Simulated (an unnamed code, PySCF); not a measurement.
Complex: AsH3 (SMILES [AsH3]) (first 4 atoms) with H4OSi (SMILES O[SiH3]); geometry from B3LYP-D3(BJ)/def2-TZVP, rigid monomers moved along the line of their centres of mass till As1···H7 is 2.37 Å.
(charge 0, multiplicity 1):
```xyz
10

As    -0.37087    -0.12669    -0.24454
H     -1.82746    -0.18720    -0.67451
H      0.14982    -0.50947    -1.62038
H     -0.25697     1.36492    -0.51510
O      0.67792    -1.30685     2.66302
Si     0.55502    -0.04824     3.71966
H      0.41897    -1.13882     1.74752
H      1.43999     1.08325     3.34103
H      0.96009    -0.57170     5.03993
H     -0.83320     0.47572     3.79597
```

Monomers are frozen at their geometry in the pair; levels with a basis set take the counterpoise correction.

Frozen-core correlation. Filled d and f shells under p-block atoms count as core. CBS: X⁻³ extrapolation of the correlation energy, Hartree–Fock from the larger set.

The values were computed with the unnamed code (Gaussian basis) for Hartree–Fock, density functionals and correlated methods; PySCF for the dispersion terms. Each number belongs to the level named beside it.

PBE/def2-TZVPPD gives -2.18 kcal/mol for the interaction energy.

Where do these levels fall relative to PBE: PBE-D3(BJ)/def2-TZVPPD, r2SCAN/def2-TZVPPD, PBE0/def2-TZVPPD, wB97M-V/def2-TZVPPD, MP2/CBS(def2-SVPD, def2-TZVPPD), MP2/CBS(def2-SVPD, def2-TZVPPD) + ΔCCSD(T)/def2-SVPD.

PBE-D3(BJ)/def2-TZVPPD -1.27; r2SCAN/def2-TZVPPD 0.11; PBE0/def2-TZVPPD 0.29; wB97M-V/def2-TZVPPD 0.12; MP2/CBS(def2-SVPD, def2-TZVPPD) 0.06; MP2/CBS(def2-SVPD, def2-TZVPPD) + ΔCCSD(T)/def2-SVPD 0.38 kcal/mol. 5 of 6 lie above PBE; the widest gap is to PBE-D3(BJ)/def2-TZVPPD.

The unnamed code is a program for electronic structure.
